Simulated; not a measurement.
The numbers below are computed, except where a source is named.
Fr I, configuration [Hg] 7s(up 0.5, down 0.5) 6p(up 3, down 3) (fractional occupations, a model configuration).

Level of theory: scalar-relativistic Kohn-Sham, r2SCAN, spin-polarised, spherical densities, finite nucleus; meta-GGA in the generalised Kohn-Sham scheme; Fermi nuclear charge, rms radius 5.6951 fm (a radial shooting solver on a logarithmic mesh with Libxc functionals).

Energy parts (eV):
total: -659911.62
kinetic: 759148.95
electron-nucleus: -1657041.34
Hartree: 249636.91
exchange-correlation: -11656.14

Orbitals (lengths in bohr, moments of r in powers of bohr):
orbital	occ.	eigenvalue (eV)	<r>
1s	2	-101428.4	0.01480
2s	2	-18589.53	0.06221
2p	6	-15717.04	0.05719
3s	2	-4599.155	0.1604
3p	6	-3786.377	0.1634
3d	10	-3017.076	0.1484
4s	2	-1120.855	0.3501
4p	6	-853.7742	0.3747
4d	10	-562.5049	0.3912
4f	14	-246.8981	0.3973
5s	2	-225.6208	0.7520
5p	6	-146.8753	0.8484
5d	10	-59.0821	1.034
6s	2	-29.4084	1.775
6p	6	-12.8159	2.252
7s	1	-2.1189	5.757

The highest occupied level is 7s at -2.119 eV. The electron density at the nucleus is 4.457e+06 e/bohr^3 (large components only). Summed over all electrons, <r^2> = 103.8 bohr^2, which gives a Langevin (diamagnetic) susceptibility term of -82.2 x 10^-6 cm^3/mol. The density falls to 0.001 e/bohr^3 at r = 4.83 bohr.

Run on one thread of a shared host, so times are rough (Arm Neoverse N1): 0.39 s of CPU time, 0.39 s wall, 12 iterations on 2440 mesh points.
